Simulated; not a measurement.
Ar I, configuration [Ar]. Calculated with a radial shooting solver on a logarithmic mesh with Libxc functionals: non-relativistic Kohn-Sham, PBE, spin-polarised, spherical densities, point nucleus.

X-ray form factor f0, the Fourier transform of the density (f0(0) = 18):

| sin(theta)/lambda (1/angstrom) | f0 (electrons) |
|---|---|
| 0.05 | 17.532 |
| 0.1 | 16.289 |
| 0.15 | 14.641 |
| 0.2 | 12.951 |
| 0.25 | 11.449 |
| 0.3 | 10.226 |
| 0.4 | 8.556 |
| 0.5 | 7.559 |
| 0.6 | 6.850 |
| 0.8 | 5.610 |
| 1 | 4.434 |
| 1.25 | 3.232 |
| 1.5 | 2.415 |
| 2 | 1.608 |

The calculation behind this needed 0.14 s on one thread of Arm Neoverse N1. The host was shared with other jobs, which can slow a run.
